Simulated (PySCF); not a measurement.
C9H9N.
Numbering: `[CH2:1]=[CH:2]/[CH:3]=[CH:4]/[c:5]1[cH:6][cH:7][cH:8][cH:9][n:10]1` (hydrogens: H11, H12 on C1; H13 on C2; H14 on C3; H15 on C4; H16 on C6; H17 on C7; H18 on C8; H19 on C9)

Structure used (GFN2-xTB), in Å, numbered top down from 1:
```xyz
19
C9H9N angstrom
C     -3.7017   -0.5734   -1.6915
C     -2.9516   -0.6170   -0.5921
C     -1.5580   -0.2626   -0.5635
C     -0.7984   -0.3073    0.5420
C      0.6059    0.0513    0.5618
C      1.3420   -0.0179    1.7510
C      2.6791    0.3305    1.7364
C      3.2509    0.7392    0.5408
C      2.4412    0.7764   -0.5865
N      1.1673    0.4465   -0.5841
H     -3.2926   -0.2631   -2.6389
H     -4.7433   -0.8455   -1.6829
H     -3.3881   -0.9329    0.3475
H     -1.1007    0.0561   -1.4896
H     -1.2222   -0.6228    1.4871
H      0.8637   -0.3411    2.6636
H      3.2684    0.2853    2.6416
H      4.2910    1.0202    0.4840
H      2.8372    1.0874   -1.5458
```

Computed with PBE0/pcSseg-1 in PySCF (dipole) on a GFN2-xTB geometry, gas phase.

Masses are those of the commonest isotopes; rigid-rotor values at the optimised geometry. The values belong to one conformer with, in the numbering `[CH2:1]=[CH:2]/[CH:3]=[CH:4]/[c:5]1[cH:6][cH:7][cH:8][cH:9][n:10]1`, C1–C2–C3–C4 180°, C3–C4–C5–C6 180°.

**Question.** Give the principal moments of inertia and the rotational constants in cm⁻¹.

**Answer.** Ia = 104.74, Ib = 807.66, Ic = 912.40 u·Å²; 505379 MHz·u·Å²/I gives 4825, 625.7 and 553.9 MHz, that is A = 0.16094, B = 0.02087, C = 0.01848 cm⁻¹.

**Question.** What kind of rotor is it?

**Answer.** A near-prolate asymmetric top: κ = (2 × 625.7 − 4825 − 553.9)/(4825 − 553.9) = -0.97.

**Question.** What does the inertial defect say?

**Answer.** Planar: Δ = Ic − Ia − Ib = 0.00 u·Å². For a rigid frame Δ = −2 Σ m c², so it vanishes when all atoms lie in the ab plane; here none is more than 0.01 Å from it.

**Question.** Where do the levels up to J = 5 lie, in MHz?

**Answer.** Above 0(0,0):
J = 1: 1(0,1) 1180, 1(1,1) 5379, 1(1,0) 5451
J = 2: 2(0,2) 3538, 2(1,2) 7666, 2(1,1) 7882, 2(2,1) 20479, 2(2,0) 20480
J = 3: 3(0,3) 7073, 3(1,3) 11097, 3(1,2) 11528, 3(2,2) 24018, 3(2,1) 24023, 3(3,1) 45194, 3(3,0) 45194
J = 4: 4(0,4) 11783, 4(1,4) 15670, 4(1,3) 16388, 4(2,3) 28736, 4(2,2) 28750, 4(3,2) 49914, 4(3,1) 49914, 4(4,1) 79558, 4(4,0) 79558
J = 5: 5(0,5) 17663, 5(1,5) 21385, 5(1,4) 22462, 5(2,4) 34632, 5(2,3) 34664, 5(3,3) 55816, 5(3,2) 55816, 5(4,2) 85458, 5(4,1) 85458, 5(5,1) 123572, 5(5,0) 123572
The levels of one J sum to (2J + 1)J(J + 1)(A + B + C)/3.

**Question.** Which lines would a microwave search look for?

**Answer.** The dipole components are |μa| = 1.17 D, |μb| = 1.18 D, |μc| = 0.00 D; the mirror of this Cs structure is the ab plane, so μc vanishes by symmetry and there are no c-type lines. The squared components, which scale the intensities, stand as 0.97 : 1.00 (a : b). Some lines, for components of 0.1 D or more:

```
type  branch         J(Ka,Kc)    MHz  lower level (cm⁻¹)
   a       Q  5(1,4) ← 5(1,5)   1077               0.713
   a       R  3(2,1) ← 2(2,0)   3543               0.683
   a       R  4(1,4) ← 3(1,3)   4573               0.370
   a       R  4(2,3) ← 3(2,2)   4718               0.801
   a       R  4(3,2) ← 3(3,1)   4720               1.508
   a       R  5(1,5) ← 4(1,4)   5715               0.523
   b       R  5(1,5) ← 4(0,4)   9602               0.393
   b       Q  2(2,0) ← 2(1,1)  12598               0.263
   b       R  4(2,2) ← 3(1,3)  17653               0.370
   b       R  4(3,2) ← 3(2,1)  25892               0.801
   b       R  5(4,1) ← 4(3,2)  35544               1.665
   b       R  5(5,1) ← 4(4,0)  44014               2.654
```

**Question.** Estimate the classical rotational partition function at 10 K, 25 K and 500 K.

**Answer.** Point group Cs, symmetry number σ = 1; q = (√π/σ)·√((kT/h)³/(ABC)), k/h = 20836.6 MHz/K: 4120 at 10 K, 16300 at 25 K, 1460000 at 500 K.

Not checked by GFN2-xTB frequencies. Zero-point vibration and centrifugal distortion are left out. Quadrupole hyperfine structure (14N) is left out.

Time: 52 s wall. Hardware: an x86-64 server with one thread, shared host. This is the PBE0/pcSseg-1 job that gave the dipole, with the shieldings it also computed.
